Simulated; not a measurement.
# Nudged elastic band run: CH7BO2

Input file:

```yaml
crystal:
  periodic: [false, false, false]
  atoms:
    - { symbol: B, position_ang: [-0.166636, -0.122941, 0.128341] }
    - { symbol: H, position_ang: [-0.238132, -0.780572, 1.159546] }
    - { symbol: O, position_ang: [1.063234, -0.181742, -0.570698] }
    - { symbol: H, position_ang: [1.754228, -0.653679, -0.071179] }
    - { symbol: C, position_ang: [-1.436768, 0.044728, -0.772521] }
    - { symbol: H, position_ang: [-1.71417, -0.926731, -1.218997] }
    - { symbol: H, position_ang: [-2.317551, 0.406086, -0.216965] }
    - { symbol: H, position_ang: [-1.258362, 0.737982, -1.614931] }
    - { symbol: O, position_ang: [0.005467, 1.530452, 0.852157] }
    - { symbol: H, position_ang: [0.810042, 1.750482, 0.323059] }
    - { symbol: H, position_ang: [0.328147, 1.374637, 1.764588] }
basis:
  gaussian: { orbitals: def2-mTZVP }
hamiltonian:
  xc: lda
neb:
  order_check: false
  images: 5
  f_tol: 0.05
  max_iterations: 60
  final_atoms:
    - { symbol: B, position_ang: [0.3008821, 0.52540641, -0.38792949] }
    - { symbol: H, position_ang: [-1.47970726, 0.00523001, 2.61440479] }
    - { symbol: O, position_ang: [1.44869372, 0.1616285, -1.03931299] }
    - { symbol: H, position_ang: [1.29981695, -0.45578853, -1.77932066] }
    - { symbol: C, position_ang: [-1.11799556, -0.00142021, -0.76148869] }
    - { symbol: H, position_ang: [-1.25950788, -1.03062452, -0.38356375] }
    - { symbol: H, position_ang: [-1.91500604, 0.60894932, -0.31003794] }
    - { symbol: H, position_ang: [-1.29249054, -0.04162826, -1.85031036] }
    - { symbol: O, position_ang: [0.44438589, 1.38493948, 0.66020336] }
    - { symbol: H, position_ang: [1.38423673, 1.61282916, 0.81562469] }
    - { symbol: H, position_ang: [-0.9838091, 0.40918063, 2.18413104] }
  initial_path:
    images:
      - { positions_ang: [[-0.166636, -0.122941, 0.128341], [-0.238132, -0.780572, 1.159546], [1.063234, -0.181742, -0.570698], [1.754228, -0.653679, -0.071179], [-1.436768, 0.044728, -0.772521], [-1.71417, -0.926731, -1.218997], [-2.317551, 0.406086, -0.216965], [-1.258362, 0.737982, -1.614931], [0.005467, 1.530452, 0.852157], [0.810042, 1.750482, 0.323059], [0.328147, 1.374637, 1.764588]] }
      - { positions_ang: [[-0.10915145, -0.08007882, 0.08422845], [-0.1655764, -0.53485385, 1.28469639], [1.12164997, -0.1031477, -0.60941979], [1.69000298, -0.73107224, -0.33622307], [-1.41304469, 0.0303868, -0.7910361], [-1.77918641, -0.93359178, -1.02541635], [-2.20968325, 0.55678968, -0.3132742], [-1.22106612, 0.52248368, -1.71411222], [0.01626591, 1.55693642, 0.76385363], [0.68001645, 1.70598798, 0.72277434], [0.219272, 1.18886183, 1.69632891]] }
      - { positions_ang: [[-0.0516669, -0.03721665, 0.04011589], [-0.0930208, -0.2891357, 1.40984678], [1.18006594, -0.02455341, -0.64814157], [1.62577796, -0.80846547, -0.60126714], [-1.38932137, 0.0160456, -0.8095512], [-1.84420282, -0.94045255, -0.8318357], [-2.1018155, 0.70749337, -0.4095834], [-1.18377024, 0.30698535, -1.81329344], [0.02706483, 1.58342084, 0.67555026], [0.5499909, 1.66149396, 1.12248969], [0.11039699, 1.00308666, 1.62806982]] }
      - { positions_ang: [[0.00581766, 0.00564553, -0.00399666], [-0.0204652, -0.04341756, 1.53499717], [1.23848192, 0.05404089, -0.68686336], [1.56155293, -0.88585871, -0.86631121], [-1.36559806, 0.0017044, -0.8280663], [-1.90921922, -0.94731333, -0.63825505], [-1.99394774, 0.85819705, -0.5058926], [-1.14647436, 0.09148703, -1.91247466], [0.03786374, 1.60990526, 0.5872469], [0.41996535, 1.61699994, 1.52220503], [0.00152199, 0.8173115, 1.55981073]] }
      - { positions_ang: [[0.10417247, 0.17889915, -0.13197427], [-0.50687922, -0.0272017, 1.89479971], [1.30855252, 0.08990342, -0.80434657], [1.4743076, -0.74250198, -1.17064769], [-1.28306389, 0.00066286, -0.80587376], [-1.69264878, -0.97508372, -0.55335795], [-1.96763384, 0.77511448, -0.44060771], [-1.19514642, 0.04711527, -1.89175323], [0.17337113, 1.53491667, 0.61156572], [0.74138914, 1.61560968, 1.28667825], [-0.32692171, 0.68126787, 1.7679175]] }
      - { positions_ang: [[0.20252729, 0.35215278, -0.25995188], [-0.99329324, -0.01098584, 2.25460225], [1.37862312, 0.12576596, -0.92182978], [1.38706228, -0.59914526, -1.47498417], [-1.20052972, -0.00037867, -0.78368123], [-1.47607833, -1.00285412, -0.46846085], [-1.94131994, 0.6920319, -0.37532283], [-1.24381848, 0.0027435, -1.8710318], [0.30887851, 1.45992808, 0.63588454], [1.06281294, 1.61421942, 1.05115147], [-0.65536541, 0.54522425, 1.97602427]] }
      - { positions_ang: [[0.3008821, 0.52540641, -0.38792949], [-1.47970726, 0.00523001, 2.61440479], [1.44869372, 0.1616285, -1.03931299], [1.29981695, -0.45578853, -1.77932066], [-1.11799556, -0.00142021, -0.76148869], [-1.25950788, -1.03062452, -0.38356375], [-1.91500604, 0.60894932, -0.31003794], [-1.29249054, -0.04162826, -1.85031036], [0.44438589, 1.38493948, 0.66020336], [1.38423673, 1.61282916, 0.81562469], [-0.9838091, 0.40918063, 2.18413104]] }
```

Launched with:

```bash
$ dft run input.yaml --threads 2 --pin off --max-ram 3072MiB --backend cpu --events-out ev --progress --plain --runs-dir out
```

Output, in part (warnings, iteration lines):

```
NEB end point (image 0): max|allowed force component| = 2.683e-2 eV/Å (the criterion of neb.relax_end_points is 1.000e-2)
NEB end point (image 6): max|allowed force component| = 2.417e-2 eV/Å (the criterion of neb.relax_end_points is 1.000e-2)
NEB iter   1: max|band force component| = 4.114e1 eV/Å  barrier→ = 7.6732 eV  barrier← = 8.6806 eV  Δτ_max = 0.1992 Å  (203 SCF iters)
NEB iter   2: max|band force component| = 3.688e0 eV/Å  barrier→ = 2.2711 eV  barrier← = 3.2785 eV  Δτ_max = 0.2000 Å  (185 SCF iters)
NEB iter   3: max|band force component| = 2.706e0 eV/Å  barrier→ = 1.2548 eV  barrier← = 2.2623 eV  Δτ_max = 0.1995 Å  (163 SCF iters)
NEB iter   4: max|band force component| = 1.362e0 eV/Å  barrier→ = 0.6092 eV  barrier← = 1.6166 eV  Δτ_max = 0.1971 Å  (163 SCF iters)
NEB iter   5: max|band force component| = 1.947e0 eV/Å  barrier→ = 0.4789 eV  barrier← = 1.4863 eV  Δτ_max = 0.1000 Å  (163 SCF iters)
NEB iter   6: max|band force component| = 1.229e0 eV/Å  barrier→ = 0.3680 eV  barrier← = 1.3754 eV  Δτ_max = 0.1969 Å  (153 SCF iters)
NEB iter   7: max|band force component| = 9.343e-1 eV/Å  barrier→ = 0.2003 eV  barrier← = 1.2077 eV  Δτ_max = 0.1969 Å  (165 SCF iters)
NEB iter   8: max|band force component| = 7.877e-1 eV/Å  barrier→ = 0.6326 eV  barrier← = 1.6400 eV  Δτ_max = 0.2000 Å  (166 SCF iters)
NEB iter   9: max|band force component| = 1.127e0 eV/Å  barrier→ = 0.9121 eV  barrier← = 1.9195 eV  Δτ_max = 0.1006 Å  (164 SCF iters)
NEB iter  10: max|band force component| = 1.117e0 eV/Å  barrier→ = 0.8812 eV  barrier← = 1.8886 eV  Δτ_max = 0.0996 Å  (156 SCF iters)
NEB iter  11: max|band force component| = 5.952e-1 eV/Å  barrier→ = 0.7570 eV  barrier← = 1.7644 eV  Δτ_max = 0.1003 Å  (164 SCF iters)
NEB iter  12: max|band force component| = 1.642e0 eV/Å  barrier→ = 0.6356 eV  barrier← = 1.6430 eV  Δτ_max = 0.0500 Å  (156 SCF iters)
NEB iter  13: max|band force component| = 8.501e-1 eV/Å  barrier→ = 0.4996 eV  barrier← = 1.5070 eV  Δτ_max = 0.1003 Å  (160 SCF iters)
NEB iter  14: max|band force component| = 1.237e0 eV/Å  barrier→ = 0.3645 eV  barrier← = 1.3719 eV  Δτ_max = 0.0504 Å  (155 SCF iters)
NEB iter  15: max|band force component| = 5.726e-1 eV/Å  barrier→ = 0.2804 eV  barrier← = 1.2878 eV  Δτ_max = 0.1001 Å  (152 SCF iters)
NEB iter  16: max|band force component| = 7.316e-1 eV/Å  barrier→ = 0.2015 eV  barrier← = 1.2089 eV  Δτ_max = 0.0997 Å  (154 SCF iters)
NEB iter  17: max|band force component| = 5.009e-1 eV/Å  barrier→ = 0.2046 eV  barrier← = 1.2120 eV  CI = image 3  Δτ_max = 0.1006 Å  (151 SCF iters)
NEB iter  18: max|band force component| = 5.320e-1 eV/Å  barrier→ = 0.1977 eV  barrier← = 1.2051 eV  CI = image 3  Δτ_max = 0.1001 Å  (154 SCF iters)
NEB iter  19: max|band force component| = 5.913e-1 eV/Å  barrier→ = 0.2167 eV  barrier← = 1.2241 eV  CI = image 3  Δτ_max = 0.1992 Å  (154 SCF iters)
NEB iter  20: max|band force component| = 6.874e-1 eV/Å  barrier→ = 0.2405 eV  barrier← = 1.2479 eV  CI = image 3  Δτ_max = 0.1985 Å  (148 SCF iters)
NEB iter  21: max|band force component| = 9.084e-1 eV/Å  barrier→ = 0.2695 eV  barrier← = 1.2769 eV  CI = image 3  Δτ_max = 0.1973 Å  (150 SCF iters)
NEB iter  22: max|band force component| = 1.881e0 eV/Å  barrier→ = 0.5024 eV  barrier← = 1.5098 eV  CI = image 3  Δτ_max = 0.1006 Å  (161 SCF iters)
NEB iter  23: max|band force component| = 1.858e0 eV/Å  barrier→ = 0.5695 eV  barrier← = 1.5769 eV  CI = image 3  Δτ_max = 0.2000 Å  (155 SCF iters)
NEB iter  24: max|band force component| = 2.057e0 eV/Å  barrier→ = 0.7941 eV  barrier← = 1.8015 eV  CI = image 3  Δτ_max = 0.1982 Å  (149 SCF iters)
NEB iter  25: max|band force component| = 1.759e0 eV/Å  barrier→ = 1.3361 eV  barrier← = 2.3435 eV  CI = image 3  Δτ_max = 0.2000 Å  (158 SCF iters)
NEB iter  26: max|band force component| = 1.377e0 eV/Å  barrier→ = 1.3087 eV  barrier← = 2.3161 eV  CI = image 3  Δτ_max = 0.1992 Å  (153 SCF iters)
NEB iter  27: max|band force component| = 1.494e0 eV/Å  barrier→ = 1.0993 eV  barrier← = 2.1067 eV  CI = image 3  Δτ_max = 0.1997 Å  (153 SCF iters)
NEB iter  28: max|band force component| = 1.157e0 eV/Å  barrier→ = 0.9303 eV  barrier← = 1.9377 eV  CI = image 3  Δτ_max = 0.1990 Å  (151 SCF iters)
NEB iter  29: max|band force component| = 6.774e-1 eV/Å  barrier→ = 0.7988 eV  barrier← = 1.8062 eV  CI = image 3  Δτ_max = 0.1989 Å  (159 SCF iters)
NEB iter  30: max|band force component| = 7.653e-1 eV/Å  barrier→ = 0.7922 eV  barrier← = 1.7996 eV  CI = image 3  Δτ_max = 0.1003 Å  (163 SCF iters)
NEB iter  31: max|band force component| = 2.267e-1 eV/Å  barrier→ = 0.7557 eV  barrier← = 1.7631 eV  CI = image 3  Δτ_max = 0.2000 Å  (153 SCF iters)
NEB iter  32: max|band force component| = 5.902e-1 eV/Å  barrier→ = 0.7396 eV  barrier← = 1.7470 eV  CI = image 3  Δτ_max = 0.0997 Å  (158 SCF iters)
NEB iter  33: max|band force component| = 2.096e-1 eV/Å  barrier→ = 0.7216 eV  barrier← = 1.7290 eV  CI = image 3  Δτ_max = 0.1968 Å  (150 SCF iters)
NEB iter  34: max|band force component| = 4.242e-1 eV/Å  barrier→ = 0.6997 eV  barrier← = 1.7071 eV  CI = image 3  Δτ_max = 0.0998 Å  (149 SCF iters)
NEB iter  35: max|band force component| = 3.528e-1 eV/Å  barrier→ = 0.7016 eV  barrier← = 1.7091 eV  CI = image 3  Δτ_max = 0.1004 Å  (152 SCF iters)
NEB iter  36: max|band force component| = 2.277e-1 eV/Å  barrier→ = 0.7032 eV  barrier← = 1.7106 eV  CI = image 3  Δτ_max = 0.1002 Å  (152 SCF iters)
NEB iter  37: max|band force component| = 1.944e-1 eV/Å  barrier→ = 0.7030 eV  barrier← = 1.7104 eV  CI = image 3  Δτ_max = 0.1002 Å  (153 SCF iters)
NEB iter  38: max|band force component| = 2.011e-1 eV/Å  barrier→ = 0.7021 eV  barrier← = 1.7095 eV  CI = image 3  Δτ_max = 0.1008 Å  (153 SCF iters)
NEB iter  39: max|band force component| = 1.873e-1 eV/Å  barrier→ = 0.7010 eV  barrier← = 1.7084 eV  CI = image 3  Δτ_max = 0.1013 Å  (156 SCF iters)
NEB iter  40: max|band force component| = 4.014e-1 eV/Å  barrier→ = 0.7007 eV  barrier← = 1.7081 eV  CI = image 3  Δτ_max = 0.1009 Å  (156 SCF iters)
NEB iter  41: max|band force component| = 5.318e-1 eV/Å  barrier→ = 0.7006 eV  barrier← = 1.7081 eV  CI = image 3  Δτ_max = 0.1992 Å  (155 SCF iters)
NEB iter  42: max|band force component| = 4.903e-1 eV/Å  barrier→ = 0.7006 eV  barrier← = 1.7080 eV  CI = image 3  Δτ_max = 0.1997 Å  (160 SCF iters)
NEB iter  43: max|band force component| = 3.248e-1 eV/Å  barrier→ = 0.7006 eV  barrier← = 1.7080 eV  CI = image 3  Δτ_max = 0.0730 Å  (162 SCF iters)
NEB iter  44: max|band force component| = 2.347e-1 eV/Å  barrier→ = 0.7006 eV  barrier← = 1.7080 eV  CI = image 3  Δτ_max = 0.0806 Å  (156 SCF iters)
NEB iter  45: max|band force component| = 1.006e-1 eV/Å  barrier→ = 0.7006 eV  barrier← = 1.7080 eV  CI = image 3  Δτ_max = 0.0361 Å  (155 SCF iters)
NEB iter  46: max|band force component| = 7.342e-2 eV/Å  barrier→ = 0.7005 eV  barrier← = 1.7079 eV  CI = image 3  Δτ_max = 0.1944 Å  (162 SCF iters)
NEB iter  47: max|band force component| = 2.005e-1 eV/Å  barrier→ = 0.7007 eV  barrier← = 1.7081 eV  CI = image 3  Δτ_max = 0.0995 Å  (150 SCF iters)
NEB iter  48: max|band force component| = 8.238e-2 eV/Å  barrier→ = 0.7021 eV  barrier← = 1.7095 eV  CI = image 3  Δτ_max = 0.1953 Å  (153 SCF iters)
NEB iter  49: max|band force component| = 3.050e-1 eV/Å  barrier→ = 0.7097 eV  barrier← = 1.7171 eV  CI = image 3  Δτ_max = 0.0998 Å  (154 SCF iters)
NEB iter  50: max|band force component| = 5.201e-1 eV/Å  barrier→ = 0.7111 eV  barrier← = 1.7185 eV  CI = image 3  Δτ_max = 0.0999 Å  (157 SCF iters)
NEB iter  51: max|band force component| = 7.011e-1 eV/Å  barrier→ = 0.7035 eV  barrier← = 1.7109 eV  CI = image 3  Δτ_max = 0.1996 Å  (154 SCF iters)
NEB iter  52: max|band force component| = 7.154e-1 eV/Å  barrier→ = 0.7009 eV  barrier← = 1.7083 eV  CI = image 3  Δτ_max = 0.2000 Å  (161 SCF iters)
NEB iter  53: max|band force component| = 5.870e-1 eV/Å  barrier→ = 0.7008 eV  barrier← = 1.7082 eV  CI = image 3  Δτ_max = 0.1987 Å  (156 SCF iters)
NEB iter  54: max|band force component| = 4.716e-1 eV/Å  barrier→ = 0.7006 eV  barrier← = 1.7080 eV  CI = image 3  Δτ_max = 0.1999 Å  (150 SCF iters)
NEB iter  55: max|band force component| = 4.891e-1 eV/Å  barrier→ = 0.7003 eV  barrier← = 1.7077 eV  CI = image 3  Δτ_max = 0.1991 Å  (159 SCF iters)
NEB iter  56: max|band force component| = 3.407e-1 eV/Å  barrier→ = 0.6993 eV  barrier← = 1.7067 eV  CI = image 3  Δτ_max = 0.1667 Å  (156 SCF iters)
NEB iter  57: max|band force component| = 3.870e-1 eV/Å  barrier→ = 0.6950 eV  barrier← = 1.7024 eV  CI = image 3  Δτ_max = 0.0828 Å  (156 SCF iters)
NEB iter  58: max|band force component| = 3.348e-1 eV/Å  barrier→ = 0.6786 eV  barrier← = 1.6860 eV  CI = image 3  Δτ_max = 0.1662 Å  (145 SCF iters)
NEB iter  59: max|band force component| = 5.487e-1 eV/Å  barrier→ = 0.6240 eV  barrier← = 1.6314 eV  CI = image 3  Δτ_max = 0.1664 Å  (143 SCF iters)
NEB iter  60: max|band force component| = 6.543e-1 eV/Å  barrier→ = 0.5840 eV  barrier← = 1.5915 eV  CI = image 3  Δτ_max = 0.1674 Å  (149 SCF iters)
Error: NEB band did not converge after 60 iterations: max|band force component| = 6.54e-1 eV/Å (threshold 5.0e-2); raise `neb.max_iterations` in a new run, which can start from the last band evaluated (`neb.initial_path`, with `crystal.atoms` and `neb.final_atoms` set to its first and last images), …
```

The run ended unconverged. The band didn't meet its force threshold, so its energies are provisional: the largest band force was still 0.65 eV/Å, and over the last iterations the top moved between 0.58 and 0.68 eV. Neighbouring images lie up to 3.6 Å apart, so the band is torn or far too coarse. The orbitals stay closed-shell, which can raise the energy where a bond breaks towards radicals; this wasn't checked here.

Final band (atoms are numbered from 1 in the order of the input):

| image | path coordinate (Å) | energy (kJ/mol) | B1–H2 (Å) | O9–H11 (Å) | H2–H11 (Å) |
| --- | --- | --- | --- | --- | --- |
| 0 | 0.00 | 0.0 | 1.23 | 0.98 | 2.31 |
| 1 | 3.61 | 12.3 | 1.23 | 0.98 | 2.33 |
| 2 | 7.20 | 3.0 | 1.22 | 0.98 | 2.29 |
| 3 | 10.80 | 56.4 | 1.49 | 1.38 | 0.94 |
| 4 | 12.97 | -96.3 | 3.24 | 2.41 | 0.77 |
| 5 | 15.14 | -97.1 | 3.76 | 2.27 | 0.77 |
| 6 | 17.31 | -97.2 | 3.53 | 2.31 | 0.77 |

The run took 5.4 min on 2 threads of Arm Neoverse V1, on a shared host, peak memory 0.13 GiB.
